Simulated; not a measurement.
The numbers below are computed, except where a source is named.
Species: Ar4+. Configuration: [Ne] 3s2 3p2 (the NIST ground configuration). Level of theory: non-relativistic Kohn-Sham, BLYP, spin-polarised, spherical densities, point nucleus; open shells are filled with parallel spins first (a radial shooting solver on a logarithmic mesh with Libxc functionals).

Radial electron density D(r) = 4 pi r^2 rho(r):

```
   r/bohr * D(r) (the largest magnitude, 20.7, reaches the edge; | marks zero)
 0.006377 |   *
 0.008042 |     *
  0.01014 |        *
  0.01279 |            *
  0.01626 |                  *
   0.0205 |                         *
  0.02586 |                                 *
  0.03287 |                                          *
  0.04146 |                                                 *
  0.05228 |                                                      *
  0.06646 |                                                      *
  0.08382 |                                                 *
   0.1057 |                                          *
   0.1333 |                                     *
   0.1695 |                                       *
   0.2137 |                                               *
   0.2695 |                                                      *
   0.3426 |                                                    *
   0.4321 |                                       *
   0.5449 |                       *
   0.6927 |            *
   0.8736 |         *
    1.102 |          *
    1.389 |        *
    1.766 |   *
    2.228 |*
    2.809 *
    3.571 *
    4.504 *
```

D(r) has 3 maxima, at r = 0.0589, 0.292, 1.08 bohr, and minima at 0.142, 0.860 bohr, inside which lie 2.18, 10.47 electrons.

Cost: the calculation behind this took 0.15 s of wall time on one thread (processor not recorded).
